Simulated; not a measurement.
Reactions of ClH2InO2, SMILES `[OH][In]([OH])[Cl]`.

Calculated with an electronic-structure code (gas phase, PBE0-D4/def2-TZVP geometries, no zero-point term in ΔE). CCSD(T)/CBS adds triple-zeta CCSD(T) − MP2 to the extrapolated MP2 energy (def2 sets, frozen cores). This one scheme is used for every species. DFT in def2-TZVPP. def2 core potentials past Kr. For Br, Cd, Ge, In outer-core shells are correlated without core-valence functions, which leaves a few kJ/mol of doubt a bond. Scalar relativity is left out up to krypton. One conformer a species, not always the lowest.

```csv
reaction,r2SCAN-D4 (kJ/mol),CCSD(T)/CBS(def2) (kJ/mol)
`[OH][In]([OH])[Cl]` + H₂ → `[OH][InH][Cl]` + H₂O,-7,-6
`[OH][In]([OH])[Cl]` + `C[CH2][Cd][OH]` → `C[CH2][In]([OH])[Cl]` + `[OH][Cd][OH]`,12,9
`[OH][In]([OH])[Cl]` + `O[SiH3]` → `[OH][In]([Cl])[O][SiH3]` + H₂O,-10,-18
`[OH][In]([OH])[Cl]` + CH₃OH → `C[O][In]([OH])[OH]` + HCl,98,93
`[OH][In]([OH])[Cl]` + HCl → `[OH][In]([Cl])[Cl]` + H₂O,-86,-86
`[OH][In]([OH])[Cl]` + `[SiH3][CH]1[O][GeH2]1` → `[OH][InH][OH]` + `[SiH3][C@H]1[O][Ge@@H]1[Cl]`,32,37
`[OH][In]([OH])[Cl]` + CH₄ → `[CH3][In]([OH])[Cl]` + H₂O,39,32
`[OH][In]([OH])[Cl]` + H₂O → `[OH][In]([OH])[OH]` + HCl,90,89
`[OH][In]([OH])[Cl]` + `N[SiH2]O[SiH](N)Cl` → `[OH][In]([Cl])[Cl]` + `N[SiH2]O[SiH](N)O`,-92,-89
`[OH][In]([OH])[Cl]` + HBr → `[OH][In]([OH])[Br]` + HCl,-19,-21
```

Largest T1 diagnostic: 0.017, for `[OH][In]([OH])[OH]`.

Wall-clock times of runs on species here (2 to 14 atoms): PBE0-D4/def2-TZVPP single point (23 runs), 0.05 to 6.5 s each on 2 to 4 threads, plus one NVIDIA H100 GPU for 2 of the runs; PBE0-D4/def2-TZVP vibrational analysis (16 runs), 0.15 s to 4.6 min each on 2 to 4 threads. They ran on various AMD EPYC and Arm Neoverse processors (where recorded). Some hosts and some GPUs were shared, so the times are rough. The program was a development build.
